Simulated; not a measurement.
Reactions of `C[Si](N)(O)Cl`.

Isolated molecules relaxed with PBE0-D4/def2-TZVP; ΔE leaves out vibrations. CBS: MP2 limit from def2 TZ/QZ plus the TZ coupled-cluster correction, frozen cores. This one scheme is used for every species, atoms too. DFT in def2-TZVPP. B3LYP here is the variant with VWN-RPA as its local correlation; programs differ in this. Open shells (•) are unrestricted, without spin–orbit coupling. Spin–orbit coupling would lower the free atoms: a little for C, Cl, O, Si. For Br, Se outer-core shells are correlated without core-valence functions, so the limit isn't a true one: a few kJ/mol of doubt a bond, and 10 to 20 or more in all where bonds break to atoms. Scalar relativity is left out up to krypton. One conformer a species, not always the lowest.

| reaction | MP2/CBS(def2) (kJ/mol) | B3LYP-D4 (kJ/mol) | PBE0-D4 (kJ/mol) | CCSD/CBS(def2) (kJ/mol) | CCSD(T)/CBS(def2) (kJ/mol) |
| --- | --- | --- | --- | --- | --- |
| `C[Si](N)(O)Cl` → C• + Cl• + 6 H• + N• + O• + Si• | 4229 | 4130 | 4125 | 4093 | 4152 |
| `C[Si](N)(O)Cl` + HBr → `C[Si](N)(O)Br` + HCl | 1 | 5 | 3 | 3 | 2 |
| `C[Si](N)(O)Cl` → CH₃NH₂ + `O[Si]Cl` | 323 | 287 | 303 | 302 | 302 |
| `C[Si](N)(O)Cl` + `C[SiH2][Se]C` → `CC[Se][SiH2]C` + `N[SiH](O)Cl` | 50 | 53 | 53 | 50 | 50 |

Largest T1 diagnostic: 0.014, for `O[Si]Cl`.

Wall times of runs on species here (2 to 15 atoms): PBE0-D4/def2-TZVPP single point (9 runs), 0.2 to 8.5 s each on 2 to 4 threads, plus one NVIDIA H100 GPU for one of the runs; PBE0-D4/def2-TZVP vibrational analysis (7 runs), 1.5 s to 2.9 min each on 2 to 4 threads. They ran on AMD EPYC 7R13 or Arm Neoverse V1 (where recorded). Some hosts and some GPUs were shared with other jobs. The program was a development build.
